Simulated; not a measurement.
Consider the ligand exchange at the Al–Cl bond: `[AlH2][Cl]` + `C=C=N` → `C=C=[N][AlH2]` + HCl.

Calculated with an electronic-structure code (gas phase, PBE0-D4/def2-TZVP geometries, no zero-point term in ΔE). CCSD(T)/CBS adds triple-zeta CCSD(T) − MP2 to the extrapolated MP2 energy (def2 sets, frozen cores). This one scheme is used for every species. Functionals use def2-TZVPP. Each species was taken in one conformer, which may not be the lowest.

`[AlH2][Cl]`:

```xyz
4

Al    0.088   -0.066   -0.117
Cl   -1.065    0.791    1.411
H     1.574   -0.458    0.226
H    -0.598   -0.267   -1.521
```

`C=C=N`:

Cartesian coordinates in Å:
```
C -0.370 -0.311 -0.841
C 0.252 0.046 0.249
N 0.927 0.326 1.223
H -0.892 -1.257 -0.885
H -0.376 0.343 -1.703
H 0.460 0.852 1.958
```

`C=C=[N][AlH2]`:

```xyz
8

C    -0.962   -1.889    0.139
C    -0.367   -0.721    0.053
N     0.174    0.343   -0.025
Al    0.975    1.915   -0.141
H    -0.443   -2.785   -0.172
H    -1.971   -1.957    0.520
H     2.446    1.923   -0.706
H     0.149    3.171    0.332
```

HCl:

```xyz
2

Cl    0.365    0.502    0.154
H    -0.365   -0.502   -0.154
```

```
        species  BHLYP energy (Eh)
   `[AlH2][Cl]`         -703.90696
        `C=C=N`         -132.68386
`C=C=[N][AlH2]`         -375.75690
            HCl         -460.81707
```

Problem. Work out ΔE.

Solution. ΔE = (-375.75690) + (-460.81707) − (-703.90696) − (-132.68386) = 0.01685 Eh = +10.6 kcal/mol. CCSD(T)/CBS gives +11.2 kcal/mol.

Largest T1 diagnostic among the species: 0.015.

In def2-TZVPP, CCSD(T) changes the Hartree–Fock value by −1.1 kcal/mol (the triples alone add −0.2 kcal/mol) and MP2 changes it by −2.0 kcal/mol. Leaving LDA and LC-ωPBE aside and taking each functional with its dispersion term where it has one, the values, not all of them listed here, spread over 2.5 kcal/mol, from BLYP-D4 to ωB97X-V. LDA lies −1.7 kcal/mol from PBE without D4. From BLYP to BHLYP (50 % exact exchange), in def2-TZVPP and without D4, ΔE moves by +0.8 kcal/mol.

Wall times of runs on species here (2 to 8 atoms): BLYP-D4/def2-TZVPP single point (4 runs), 0.2 to 1.5 s each; PBE0-D4/def2-TZVPP single point (4 runs), 0.2 to 2.1 s each; LC-wPBE/def2-TZVPP single point (3 runs), 0.55 to 2.3 s each; CCSD(T)/def2-TZVPP single point (4 runs), 0.25 to 38 s each; PBE0-D4/def2-TZVP relaxation (4 runs), 0.65 to 18 s each; PBE0-D4/def2-TZVP vibrational analysis (4 runs), 1.5 to 86 s each. They ran on 2 to 4 threads of Arm Neoverse V1 or Arm Neoverse V2 (where recorded). Some hosts were shared with other jobs. The program was a development build.
